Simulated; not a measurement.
Reactions of `[CH3][Sn][Cl]`.

Program: an electronic-structure code. Geometries: PBE0-D4/def2-TZVP. ΔE: electronic, gas phase. CBS: MP2 limit from def2 TZ/QZ plus the TZ coupled-cluster correction, frozen cores. This one scheme is used for every species. Elements past krypton have def2 core potentials. For Br, Mo, Sn, Te outer-core shells are correlated without core-valence functions, which leaves a few kJ/mol of doubt a bond. Scalar relativity is left out up to krypton. One conformer a species, not always the lowest.

| reaction | CCSD(T)/CBS(def2) (kJ/mol) |
| --- | --- |
| `[CH3][Sn][Cl]` + `CC(=O)OC(C)C` → `CC(C)[O][Sn][Cl]` + acetone | -48 |
| `[CH3][Sn][Cl]` + `CC[SiH](O)F` → `C[CH2][Sn][Cl]` + `C[SiH](O)F` | -1 |
| `[CH3][Sn][Cl]` + `CC(C)[Te]B(O)O` → `C[CH](C)[Sn][Cl]` + `C[Te]B(O)O` | ? |
| `[CH3][Sn][Cl]` + `C[SiH](F)[SiH2]S` → `[SH][Sn][Cl]` + `C[SiH2][SiH](C)F` | -71 |
| `[CH3][Sn][Cl]` + dimethylamine → `C[N](C)[Sn][Cl]` + CH₄ | -94 |
| `[CH3][Sn][Cl]` + silanol → `[SiH3][O][Sn][Cl]` + CH₄ | -128 |
| `[CH3][Sn][Cl]` + `C/C(Cl)=C\Cl` → `[CH3][Sn][CH3]` + `ClC=C(Cl)Cl` | 219 |
| `[CH3][Sn][Cl]` + `[NH]=[Mo](=[NH])([NH2])[F]` → `[CH3][Sn][F]` + `[NH]=[Mo](=[NH])([NH2])[Cl]` | 12 |
| `[CH3][Sn][Cl]` + `CCC(Cl)CCl` → `C[CH2][Sn][CH3]` + `ClCC(Cl)Cl` | ? |
| `[CH3][Sn][Cl]` + HBr → `[Cl][Sn][Br]` + CH₄ | ? |

(1) Fill in the missing values. (An estimate is asked.)

Largest T1 diagnostic: 0.022, for `[NH]=[Mo](=[NH])([NH2])[F]`.

Answers

(1) Computed: `[CH3][Sn][Cl]` + `CC(C)[Te]B(O)O` → `C[CH](C)[Sn][Cl]` + `C[Te]B(O)O`: +18.5 kJ/mol; `[CH3][Sn][Cl]` + `CCC(Cl)CCl` → `C[CH2][Sn][CH3]` + `ClCC(Cl)Cl`: +225.7 kJ/mol; `[CH3][Sn][Cl]` + HBr → `[Cl][Sn][Br]` + CH₄: -180.3 kJ/mol.

Wall-clock times of runs on species here (2 to 17 atoms): PBE0-D4/def2-TZVP relaxation (29 runs), 0.85 s to 1.9 min each on 2 to 8 threads, plus one NVIDIA H100 GPU for 4 of the runs; PBE0-D4/def2-TZVP vibrational analysis (24 runs), 1.7 s to 2.9 min each on 2 to 8 threads, plus one NVIDIA H100 GPU for one of the runs. They ran on various AMD EPYC, Arm Neoverse and Intel Xeon processors (where recorded). Some hosts and some GPUs were shared, so the times are rough. The program was a development build.
